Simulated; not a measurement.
Species: the californium ion Cf+. Configuration: [Rn] 5f10 7s1.

Method: non-relativistic Kohn-Sham, TPSS, spin-polarised, spherical densities, point nucleus; open shells are filled with parallel spins first (spin-orbit coupling, left out, can overturn this in heavy ions); meta-GGA in the generalised Kohn-Sham scheme; relativity is left out, which matters for an element this heavy; computed with a radial shooting solver on a logarithmic mesh with Libxc functionals.

Energy parts (Ry):
total: -59642.4614
kinetic: 59631.2141
electron-nucleus: -141490.8705
Hartree: 23182.2305
exchange-correlation: -965.0356

Orbitals (lengths in bohr, moments of r in powers of bohr; <r^-3> diverges for s and p1/2; r(max) is where P^2 peaks):
| orbital | occ. | eigenvalue (Ry) | r(max) | <r^-3> | <r^2> | <r> |
|---|---|---|---|---|---|---|
| 1s up | 1 | -8423.440 | 0.01024 | - | 0.0003176 | 0.01542 |
| 1s down | 1 | -8423.440 | 0.01024 | - | 0.0003176 | 0.01542 |
| 2s up | 1 | -1479.723 | 0.05530 | - | 0.004854 | 0.06438 |
| 2s down | 1 | -1479.721 | 0.05530 | - | 0.004854 | 0.06438 |
| 2p up | 3 | -1434.423 | 0.04278 | 34270 | 0.003559 | 0.05426 |
| 2p down | 3 | -1434.422 | 0.04278 | 34270 | 0.003559 | 0.05426 |
| 3s up | 1 | -380.7708 | 0.1489 | - | 0.02896 | 0.1595 |
| 3s down | 1 | -380.7184 | 0.1489 | - | 0.02895 | 0.1595 |
| 3p up | 3 | -358.3576 | 0.1393 | 7864 | 0.02634 | 0.1510 |
| 3p down | 3 | -358.3098 | 0.1393 | 7865 | 0.02634 | 0.1510 |
| 3d up | 5 | -316.6274 | 0.1083 | 1442 | 0.01981 | 0.1305 |
| 3d down | 5 | -316.5923 | 0.1083 | 1442 | 0.01981 | 0.1305 |
| 4s up | 1 | -99.37061 | 0.3219 | - | 0.1271 | 0.3363 |
| 4s down | 1 | -99.35763 | 0.3219 | - | 0.1271 | 0.3363 |
| 4p up | 3 | -88.77602 | 0.3180 | 2095 | 0.1268 | 0.3347 |
| 4p down | 3 | -88.76004 | 0.3180 | 2095 | 0.1267 | 0.3347 |
| 4d up | 5 | -69.01302 | 0.3047 | 355.9 | 0.1239 | 0.3287 |
| 4d down | 5 | -68.98932 | 0.3047 | 355.8 | 0.1238 | 0.3286 |
| 4f up | 7 | -41.48890 | 0.2554 | 95.00 | 0.1122 | 0.3110 |
| 4f down | 7 | -41.44580 | 0.2555 | 94.99 | 0.1121 | 0.3110 |
| 5s up | 1 | -21.94722 | 0.6517 | - | 0.5219 | 0.6839 |
| 5s down | 1 | -21.78281 | 0.6510 | - | 0.5204 | 0.6830 |
| 5p up | 3 | -17.68785 | 0.6683 | 521.1 | 0.5635 | 0.7092 |
| 5p down | 3 | -17.51304 | 0.6673 | 523.8 | 0.5619 | 0.7081 |
| 5d up | 5 | -10.16120 | 0.7081 | 75.18 | 0.6841 | 0.7767 |
| 5d down | 5 | -9.96701 | 0.7065 | 75.63 | 0.6827 | 0.7757 |
| 6s up | 1 | -3.28565 | 1.405 | - | 2.708 | 1.557 |
| 6s down | 1 | -3.16687 | 1.415 | - | 2.764 | 1.573 |
| 6p up | 3 | -2.12716 | 1.540 | 75.06 | 3.483 | 1.758 |
| 6p down | 3 | -2.03259 | 1.553 | 71.70 | 3.564 | 1.779 |
| 5f up | 7 | -1.40021 | 0.8326 | 11.10 | 1.406 | 1.077 |
| 5f down | 3 | -1.20747 | 0.8317 | 10.93 | 1.468 | 1.096 |
| 7s up | 1 | -0.58423 | 3.801 | - | 20.05 | 4.240 |

The highest occupied level is 7s up at -7.949 eV. The density falls to 0.001 e/bohr^3 at r = 4.66 bohr. Spin moment in Bohr magnetons: 5. The electron density at the nucleus is 6.809e+05 e/bohr^3. Summed over all electrons, <r^2> = 76.43 bohr^2, which gives a Langevin (diamagnetic) susceptibility term of -60.5 x 10^-6 cm^3/mol. The spin density at the nucleus is 10.59 e/bohr^3 (1s 0.03, 2s -0.21, 3s -1.01, 4s 0.30, 5s -2.65, 6s 3.72, 7s 10.41). Virial ratio -V/T = 2.00019.

Time and hardware: the calculation behind this took 0.27 s on one thread of Arm Neoverse V2. The host was shared with other jobs.
